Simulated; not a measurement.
Someone proposes this structure and relaxes it. CrF5, start shape: square pyramidal.

```xyz
6

Cr     0.0000     0.0000    -0.0551
F      0.0000     0.0000     1.9077
F      1.9198     0.0000    -0.4631
F      0.0000     1.9198    -0.4631
F     -1.9198     0.0000    -0.4631
F      0.0000    -1.9198    -0.4631
```
Charge 0, spin multiplicity 2.

Method: PBE-D3(BJ)/def2-TZVP, unrestricted.

After 7 energy evaluations the energy has fallen by 67.8 kcal/mol and the intended bonds are there, in a shape that is square pyramidal. The end point (C4v): first-order saddle, 68i cm⁻¹. The lowest imaginary mode moves mainly F4, F3, F6, F5. The symmetry of the start probably held the run here.
Pushed off the saddle, the structure relaxes by a further 1.83 kcal/mol and now the bonds are those of the previous point, in a shape that is trigonal bipyramidal (now against before: sorted bond angles differing by up to 33°). The end point (C2v): minimum.

Final geometry:
Bond lengths (Å): Cr1–F2 1.696, Cr1–F3 1.709, Cr1–F4 1.765, Cr1–F5 1.709, Cr1–F6 1.765; angles (°): F2–Cr1–F3 122.3, F2–Cr1–F4 90.8, F2–Cr1–F5 122.3, F2–Cr1–F6 90.9, F3–Cr1–F4 89.6, F3–Cr1–F5 115.3, F3–Cr1–F6 89.6, F4–Cr1–F5 89.5, F4–Cr1–F6 178.3, F5–Cr1–F6 89.6.

At the end point <S²> = 0.76. The multiplicity was held at 2; other spin states were not compared, and one may lie lower. Bonds are judged by distance (1.2 times the sum of covalent radii, 1.32 for bridging hydrogen, 1.5 where pieces are held stiffly; atoms across a flat four-ring of two O, N, S or halogen bridges, and doubly bridged s-block atoms, are not joined).
